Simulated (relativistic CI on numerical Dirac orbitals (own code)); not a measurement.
Radial Dirac CI calculation of Mo²¹⁺.

Command:

```sh
python run_levels.py task.json out
```

Input:

```
atom Mo  Z=42  charge=21  electrons=21
nucleus A=98  rms_radius_fm=4.4091
hamiltonian dirac-coulomb  breit=on  qed=on  c_scale=10
orbitals kli  potential=per-configuration
slater_scale 1
correlation none
mixing on
grid step=0.0125 r_max=5.1
scf mixing=0.4 start=green max_iterations=150 tolerance=1e-06 node_fill=0.05
configurations
  [Ar] 3d3
  [Ne] 3s2 3p5 3d4
  [Ne] 3s 3p6 3d4
end
```

Output:

```
SCF 1: [Ar] 3d3
 iter      energy (Ha)   residual   last orbital (Ha)
    1     -3684.590317   4.08e+00    -56.41661
    2     -3713.498167   2.26e+00    -45.81115
    3     -3725.830387   1.05e-01    -34.89240
    4     -3725.863572   6.99e-02    -35.31167
    5     -3725.873757   1.43e-03    -34.98981
    6     -3725.873768   7.86e-04    -34.98598
    7     -3725.873767   2.61e-05    -34.98112
    8     -3725.873767   7.23e-07    -34.98127
SCF 2: [Ne] 3s2 3p5 3d4
 iter      energy (Ha)   residual   last orbital (Ha)
    1     -3678.198653   4.12e+00    -56.41661
    2     -3708.142990   2.28e+00    -45.68049
    3     -3720.819188   1.12e-01    -34.69033
    4     -3720.861111   7.08e-02    -35.12958
    5     -3720.871317   1.57e-03    -34.79551
    6     -3720.871325   2.82e-04    -34.78795
    7     -3720.871324   3.01e-05    -34.78599
    8     -3720.871325   6.69e-07    -34.78617
SCF 3: [Ne] 3s 3p6 3d4
 iter      energy (Ha)   residual   last orbital (Ha)
    1     -3673.974001   4.14e+00    -56.41661
    2     -3704.614352   2.29e+00    -45.65324
    3     -3717.499595   1.13e-01    -34.69010
    4     -3717.544580   7.62e-02    -35.14110
    5     -3717.556137   1.25e-03    -34.78847
    6     -3717.556147   8.68e-04    -34.78633
    7     -3717.556138   9.56e-06    -34.78102
    8     -3717.556138   1.57e-07    -34.78107
orbital energies (Ha): 2s -128.9986  2p1/2 -121.4173  2p3/2 -121.3799  3s -42.6536  3p1/2 -39.8080  3p3/2 -39.8004  3d3/2 -34.9830  3d5/2 -34.9813
configuration averages (Ha): Dirac-Coulomb, Breit, QED
  3s2 3p6 3d3                  -3725.873767    0.022910    1.106569
  3s2 3p5 3d4                  -3720.871325    0.022718    1.105732
  3s 3p6 3d4                   -3717.556138    0.022779    1.095215
levels: no., configuration, term, J, E (cm-1), weight
   1 3s2 3p6 3d3            4F   3/2              0.0  1.00
   2 3s2 3p6 3d3            4F   5/2            115.8  1.00
   3 3s2 3p6 3d3            4F   7/2            276.5  1.00
   4 3s2 3p6 3d3            4F   9/2            480.7  1.00
   5 3s2 3p6 3d3            4P   1/2          52966.2  1.00
   6 3s2 3p6 3d3            4P   3/2          53037.0  1.00
   7 3s2 3p6 3d3            4P   5/2          53158.9  1.00
   8 3s2 3p6 3d3            2G   7/2          57384.7  1.00
   9 3s2 3p6 3d3            2G   9/2          57570.1  1.00
  10 3s2 3p6 3d3            2P   1/2          75946.5  1.00
  11 3s2 3p6 3d3            2P   3/2          76073.3  0.99
  12 3s2 3p6 3d3            2H   9/2          78080.9  1.00
  13 3s2 3p6 3d3            2H   11/2         78227.2  1.00
  14 3s2 3p6 3d3            2D   3/2          80903.9  0.99
lowest total energy -3725.081793 Ha
end: converged
```

Against the reference input this run has: speed of light × 10, SCF tolerance 1e-06. The reference run ends at -3793.521874 Ha with Breit and QED terms. With a changed speed of light or nuclear radius the levels are not those of the real ion, and the QED model is not rescaled.
